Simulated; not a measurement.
Reactions of C2H5AlFN (`FC[N]1[CH2][AlH]1`).

Calculated with an electronic-structure code (gas phase, PBE0-D4/def2-TZVP geometries, no zero-point term in ΔE). CBS: MP2 limit from def2 TZ/QZ plus the TZ coupled-cluster correction, frozen cores. This one scheme is used for every species, atoms too. DFT in def2-TZVPP. No spin–orbit coupling; open shells (•) take unrestricted orbitals. Spin–orbit coupling would lower the free atoms: a little for Al, C, F. Each species was taken in one conformer, which may not be the lowest.

```tsv
reaction	CCSD(T)/CBS(def2) (kcal/mol)
`FC[N]1[CH2][AlH]1` → Al• + 2 C• + F• + 5 H• + N•	?
`FC[N]1[CH2][AlH]1` → `[CH]F` + `[CH2]1[NH][AlH]1`	91.7
`FC[N]1[CH2][AlH]1` → `N/C=[CH]/[AlH][F]`	-74.7
`FC[N]1[CH2][AlH]1` + H₂ → `C[N]1[CH2][AlH]1` + H–F	-17.4
`FC[N]1[CH2][AlH]1` + `C#C[SiH2]F` → `C#C[SiH](F)CF` + `[CH2]1[NH][AlH]1`	0.5
`FC[N]1[CH2][AlH]1` + `C=C(O)S` → `C=C(O)SCF` + `[CH2]1[NH][AlH]1`	?
`FC[N]1[CH2][AlH]1` → `C[C]1(F)[NH][AlH]1`	-9.7
```

(1) Fill in the missing values. (An estimate is asked.)

Largest T1 diagnostic: 0.018, for Al•.

Answers

(1) Computed: `FC[N]1[CH2][AlH]1` → Al• + 2 C• + F• + 5 H• + N•: +843.4 kcal/mol; `FC[N]1[CH2][AlH]1` + `C=C(O)S` → `C=C(O)SCF` + `[CH2]1[NH][AlH]1`: +3.2 kcal/mol.

Wall-clock times of runs on species here (2 to 11 atoms): PBE0-D4/def2-TZVPP single point (12 runs), 0.05 to 4.2 s each; PBE0-D4/def2-TZVP vibrational analysis (9 runs), 0.15 s to 4.4 min each. They ran on 2 to 4 threads of various Arm Neoverse and Intel Xeon processors (where recorded). Some hosts were shared with other jobs. The program was a development build.
